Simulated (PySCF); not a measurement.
Compound: C₆H₁₃F₂NSi.
Geometry (GFN2-xTB, Å), atoms numbered from 1 in this order:
```xyz
23
C6H13F2NSi angstrom
C     -2.590   -0.755   -0.682
C     -1.232   -0.347   -1.259
C     -0.462    0.482   -0.274
C     -0.445    1.808   -0.350
C      0.305    2.707    0.583
F      1.654    2.501    0.511
F      0.114    4.006    0.253
C      0.326   -0.293    0.751
N      1.584   -0.703    0.167
Si     2.378   -2.173    0.564
H     -2.466   -1.328    0.234
H     -3.185    0.126   -0.458
H     -3.133   -1.366   -1.399
H     -1.391    0.216   -2.179
H     -0.651   -1.241   -1.492
H     -0.970    2.331   -1.136
H      0.023    2.594    1.643
H      0.479    0.304    1.662
H     -0.220   -1.196    1.029
H      2.147    0.096   -0.087
H      3.519   -2.222   -0.343
H      1.389   -3.226    0.313
H      2.822   -2.294    1.962
```

Computed at PBE0/pcSseg-1 (PySCF, non-relativistic), with Q(14N) = 0.02044 b: N9, 14N (I = 1): χzz = -4.998 MHz, η = 0.425.

**Question.** Where would the pure quadrupole (NQR) lines of 14N at N9 fall for the rigid, isolated species?

**Answer.** From ν± = (3/4)|χ|(1 ± η/3) and ν0 = |χ|η/2: ν+ 4.279 MHz, ν− 3.217 MHz, ν0 1.062 MHz (silicon-bound nitrogen).

In a crystal, neighbours and librations shift these lines. GFN2-xTB bond lengths can be off by several hundredths of an ångström, more for odd bonds, and the gradients follow them. With so small a basis the couplings can be 20 % off.

One conformer stands for the species.

Time and hardware: the PBE0/pcSseg-1 NMR shielding run behind this (23 atoms in its input) took 3 min on one thread of Intel Xeon at 2.5 GHz, with a peak memory of 1.1 GiB. The host was shared with other jobs.
